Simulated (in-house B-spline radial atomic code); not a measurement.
A calculation on Rn II (Rn+): its settings, and results tabulated from the run. Method: Dirac-Hartree-Fock, average of configuration, Fermi nucleus of rms radius 5.6915 fm, inside a hard spherical wall at 2.53 bohr. Calculated with a radial B-spline atomic code at the basis-set limit.

Command:
```bash
python run_scf.py task.json out
```
Settings (nuclear radius in fm, mass in u):
```
Z                86
configuration    [Kr] 4d9 4f14 5s2 5p6 5d10 5f1 6s2 6p5
hamiltonian      dirac
method           hf
spin_polarised   False
nucleus          fermi
rms_radius       5.6915
atomic_mass      222.01758
speed_of_light   137.035999084
wall_radius      2.53
```

Output (hartree, bohr):
```
 radial grid: 58 intervals, B-splines of order 8, outer radius 2.53 bohr

 iter        energy (Eh)    residual
    1      -23573.523186    1.28e+00
    2      -23574.248414    1.02e-01
    3      -23574.414170    2.74e-02
    4      -23574.417479    1.22e-02
    5      -23574.417720    1.30e-03
    6      -23574.417739    7.26e-04
    7      -23574.417746    4.84e-05
    8      -23574.417746    1.20e-05
    9      -23574.417746    4.95e-07

 total energy                    -23574.41775
 kinetic                           27954.4842
 electron-nucleus                 -60115.7426
 electron-electron                  8586.8406

 first-order corrections (not in the total)
   Gaunt                            32.8706
   retardation                      -3.4811
   frequency dependence             -0.7180
   self-energy                      25.4839
   Uehling                          -5.7587
   Wichmann-Kroll                    0.2825

 orbital      occ     eigenvalue          <r>       <r^2>       <1/r>     <1/r^3>       r_max    small
 1s1/2      2.000     -3641.2926    0.0150433 0.000315316     109.169           -    0.009128  1.09e-01
 2s1/2      2.000      -669.0176    0.0624959  0.00469365      27.242           -     0.05362  2.54e-02
 2p1/2      2.000      -642.5494    0.0510944  0.00328629     27.1506           -     0.03895  2.54e-02
 2p3/2      4.000      -541.3212    0.0604789  0.00445681      21.073     27644.8      0.0471  2.21e-02
 3s1/2      2.000      -166.9441     0.162279   0.0302877     9.98314           -      0.1509  8.63e-03
 3p1/2      2.000      -155.0150     0.153201   0.0274612      9.8793           -      0.1404  8.57e-03
 3p3/2      4.000      -131.8397     0.170121   0.0336466     8.28915     6690.76      0.1566  7.60e-03
 3d3/2      4.000      -112.6828     0.147732   0.0256329     8.16433     1173.04      0.1213  7.44e-03
 3d5/2      6.000      -107.8713     0.152836   0.0273076       7.822     937.926      0.1258  7.19e-03
 4s1/2      2.000       -41.2321     0.355417     0.14262     4.25373           -      0.3375  3.03e-03
 4p1/2      2.000       -35.9071     0.355504    0.143817     4.14262           -      0.3346  2.93e-03
 4p3/2      4.000       -29.9776     0.388857    0.171777      3.6152     1706.17       0.366  2.59e-03
 4d3/2      3.600       -21.4664     0.391747    0.177472     3.41242     276.545      0.3565  2.36e-03
 4d5/2      5.400       -20.3501     0.402462    0.187109     3.29388     216.171      0.3661  2.27e-03
 4f5/2      6.000        -9.0776     0.399388    0.188145     2.99893      50.362       0.318  1.92e-03
 4f7/2      8.000        -8.8089     0.404826    0.193168      2.9545     47.5842      0.3223  1.89e-03
 5s1/2      2.000        -8.0691      0.76939    0.661949     1.80903           -      0.7188  8.64e-04
 5p1/2      2.000        -6.0426     0.814129    0.745801     1.68921           -      0.7471  7.74e-04
 5p3/2      4.000        -4.7955     0.894906    0.900639     1.49567     339.137      0.8168  6.58e-04
 5d3/2      4.000        -1.7791      1.03717     1.21874     1.27121     44.3208      0.9151  5.02e-04
 5d5/2      6.000        -1.6051      1.06607     1.28468     1.22852     34.0353      0.9425  4.76e-04
 5f5/2      0.429         1.1637      1.37882     2.08576    0.877364     4.04859       1.341  2.53e-04
 5f7/2      0.571         1.1777      1.38639     2.10625    0.870967     3.86187       1.354  2.51e-04
 6s1/2      2.000        -0.4640      1.50727     2.46282    0.863068           -       1.552  2.76e-04
 6p1/2      1.667         0.3052      1.54188     2.58579    0.854698           -       1.631  2.90e-04
 6p3/2      3.333         0.7073      1.57101      2.6962    0.841796     125.548       1.708  3.07e-04
```

Time taken, with all properties: 1.2 s on 1 thread of Arm Neoverse V1, with other jobs on the host.

For the Dirac Hamiltonian the kinetic term is c α·p + (β - 1)c².
